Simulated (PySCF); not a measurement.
Several species in one continuum solvent.

Computed with PySCF at PBE0/pcSseg-1, non-relativistic, each on one gas-phase PBE0-D3(BJ)/def2-SVP geometry that isn't relaxed in the solvent. The solvent is an IEF-PCM continuum (van der Waals radii × 1.2). Only the electrostatic response of the medium enters. Spin–orbit coupling is left out although an atom past zinc is present.

Question: Order them by E(solvent) − E(gas) in dimethylsulfoxide (ε = 46.83), most negative first (kcal/mol).
A. `[CH:1]#[C:2]/[CH:3]=[CH:4]\[GeH2:5][CH2:6][SiH3:7]` with C3–C4–Ge5–C6 63°, C4–Ge5–C6–Si7 55°
B. `[CH2:1]=[CH:2][CH2:3][SiH2:4][C:5]#[C:6][GeH3:7]` with C1–C2–C3–Si4 110°, C2–C3–Si4–C5 55°
C. `[CH:1]#[C:2][Si@@H:3]([CH:4]=[CH2:5])[CH2:6][GeH3:7]` with C2–Si3–C4–C5 126°, C2–Si3–C6–Ge7 56°
D. `[CH2:1]=[C:2]([CH3:3])[GeH2:4][C:5]#[C:6][SiH3:7]` with C1–C2–Ge4–C5 125°
E. `[CH:1]#[C:2][C@H:3]([GeH3:4])[SiH2:5][CH:6]=[CH2:7]` with C2–C3–Si5–C6 -179°, C3–Si5–C6–C7 113°

Answer: C (-4.0), E (-3.8), A (-3.3), B (-2.9), D (-2.4).

```json
{"SMILES": "C#C[Si@@H](C=C)[CH2][GeH3]", "charge": "0", "ΔE (kcal/mol)": "-4.0", "polarisation term (kcal/mol)": "-4.6", "HOMO shift (eV)": "-0.01", "dipole gas (D)": "1.02", "dipole solvent (D)": "1.50", "atoms": "17"}
{"SMILES": "C#C[C@H]([GeH3])[SiH2]C=C", "charge": "0", "ΔE (kcal/mol)": "-3.8", "polarisation term (kcal/mol)": "-4.3", "HOMO shift (eV)": "-0.10", "dipole gas (D)": "1.25", "dipole solvent (D)": "1.89", "atoms": "17"}
{"SMILES": "C#C/C=[CH]\\[GeH2][CH2][SiH3]", "charge": "0", "ΔE (kcal/mol)": "-3.3", "polarisation term (kcal/mol)": "-3.7", "HOMO shift (eV)": "+0.02", "dipole gas (D)": "0.62", "dipole solvent (D)": "0.64", "atoms": "17"}
{"SMILES": "C=CC[SiH2]C#[C][GeH3]", "charge": "0", "ΔE (kcal/mol)": "-2.9", "polarisation term (kcal/mol)": "-3.3", "HOMO shift (eV)": "-0.01", "dipole gas (D)": "0.50", "dipole solvent (D)": "0.68", "atoms": "17"}
{"SMILES": "C=[C](C)[GeH2][C]#C[SiH3]", "charge": "0", "ΔE (kcal/mol)": "-2.4", "polarisation term (kcal/mol)": "-2.7", "HOMO shift (eV)": "+0.08", "dipole gas (D)": "1.02", "dipole solvent (D)": "1.25", "atoms": "17"}
```

The polarisation term is half the interaction of the solute with the induced surface charges.

Time and hardware: 10 timed runs behind this (PBE0/pcSseg-1 NMR shielding; inputs of 17 atoms) took 32 to 84 s of wall time each (median 55 s), on one thread of Arm Neoverse N1 or Arm Neoverse V1. The hosts were shared, so the times are rough.
